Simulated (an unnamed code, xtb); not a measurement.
# C2H7LiO2Sn: which of two structures lies lower

Structure X: a singlet given by its coordinates. Structure Y: a singlet given by its coordinates. Both are isolated molecules in the gas phase, relaxed with PBE0-D3(BJ)/def2-SVP.

X (Å):

```xyz
13

C     0.4496    2.1090    0.5998
C     0.0217    2.3498    2.0370
Li   -0.6630   -0.4055   -0.6694
O     0.3811   -1.8204   -0.4585
O     0.3049    0.7814    0.2068
Sn    1.7128   -0.7490    0.8592
H     0.6929   -1.1341    2.2875
H     0.8364   -2.4686   -1.0005
H    -0.1516    2.7555   -0.0706
H     1.5010    2.4447    0.4728
H    -1.0277    2.0500    2.1844
H     0.1215    3.4123    2.3103
H     0.6334    1.7587    2.7373
```

Close contacts (Å): C1–C2 1.52, C1–O5 1.39, Li3–O4 1.77, Li3–O5 1.76, Li3–Sn6 2.85, O4–Sn6 2.16, O5–Sn6 2.18, C1–H9 1.11, C1–H10 1.11, C2–H11 1.10, C2–H12 1.10, C2–H13 1.10, O4–H8 0.96, Sn6–H7 1.80.

Y (Å):

```xyz
13

C    -0.0348    1.3281    2.2355
C    -0.4428    2.8958   -1.0824
Li   -1.3316    0.0218   -0.8523
O    -0.2188   -0.9845    0.0879
O    -0.4305    1.5334   -0.8275
Sn    1.1112    0.6782    0.4604
H    -1.0486    0.8979    2.1956
H     0.4473    1.0027    3.1715
H    -0.1181    2.4275    2.2613
H     0.2405   -1.8225   -0.0031
H     0.5174    3.2571   -1.5047
H    -1.2283    3.1556   -1.8174
H    -0.6430    3.5003   -0.1736
```

Close contacts (Å): C1–Sn6 2.21, C2–O5 1.39, Li3–O4 1.77, Li3–O5 1.76, Li3–Sn6 2.85, O4–Sn6 2.16, O5–Sn6 2.18, C1–H7 1.10, C1–H8 1.10, C1–H9 1.10, C2–H11 1.11, C2–H12 1.11, C2–H13 1.11, O4–H10 0.96.

Task: Which of the two would you expect CCSD(T)/def2-SVP + ΔMP2/def2-TZVPP electronic energies to favour?

Result: Not settled: CCSD(T)/def2-SVP + ΔMP2/def2-TZVPP gives E(Y) − E(X) = −21.3 kJ/mol, but this leans on the basis-set step: CCSD(T) alone gives −3.9 kJ/mol.

The same difference at several levels:

```json
{"level": "PBE0-D3(BJ)/def2-SVP", "geometry": "PBE0-D3(BJ)/def2-SVP", "E(Y) − E(X) (kJ/mol)": "−6.8", "departure from the last row (kJ/mol)": "+14.5", "job, with rough time for the two": "optimisation, 16 min"}
{"level": "HF/def2-SVP", "geometry": "PBE0-D3(BJ)/def2-SVP", "E(Y) − E(X) (kJ/mol)": "−1.4", "departure from the last row (kJ/mol)": "+19.9", "job, with rough time for the two": "part of the CCSD(T) run"}
{"level": "MP2/def2-SVP", "geometry": "PBE0-D3(BJ)/def2-SVP", "E(Y) − E(X) (kJ/mol)": "−8.4", "departure from the last row (kJ/mol)": "+12.9", "job, with rough time for the two": "part of the CCSD(T) run"}
{"level": "CCSD(T)/def2-SVP", "geometry": "PBE0-D3(BJ)/def2-SVP", "E(Y) − E(X) (kJ/mol)": "−3.9", "departure from the last row (kJ/mol)": "+17.3", "job, with rough time for the two": "single point"}
{"level": "CCSD(T)/def2-SVP + ΔMP2/def2-TZVPP", "geometry": "PBE0-D3(BJ)/def2-SVP", "E(Y) − E(X) (kJ/mol)": "−21.3", "departure from the last row (kJ/mol)": "", "job, with rough time for the two": "single point, 2.7 min"}
```

HF/def2-SVP finds them nearly level. The largest departure from CCSD(T)/def2-SVP + ΔMP2/def2-TZVPP is that of HF/def2-SVP, 19.9 kJ/mol. Levels run at GFN2-xTB geometries aren't shown. The last row adds to CCSD(T) the change of the MP2 difference between the two basis sets, here −17.3 kJ/mol, a large step that makes the value less sure.

With harmonic frequencies from PBE0-D3(BJ)/def2-SVP (ideal gas, rigid rotor, one conformer each, 298.15 K, 1 atm): on the last row, ΔE + ΔZPE = −20.3 kJ/mol. A mode under 50 cm⁻¹ makes harmonic enthalpies and free energies unreliable, so none is given.

The correlated steps freeze 8 core orbitals; the filled d shell of Sn is correlated; the last core shell of Li is correlated, in a basis made for valence electrons. Atoms past krypton carry core potentials in the def2 sets and no spin–orbit term is included. Codes used: unnamed code; the last row on 2 threads of Intel(R) Xeon(R) Processor @ 2.50GHz (Skylake/Cascade Lake) on a shared host.

Timing: 14 timed runs behind this (inputs of 13 atoms) took 2.3 s to 10 min of wall time each (median 25 s), on 2 threads of Intel Xeon at 2.5 GHz (Skylake/Cascade Lake). The machines were shared, and the unnamed code was a development build.
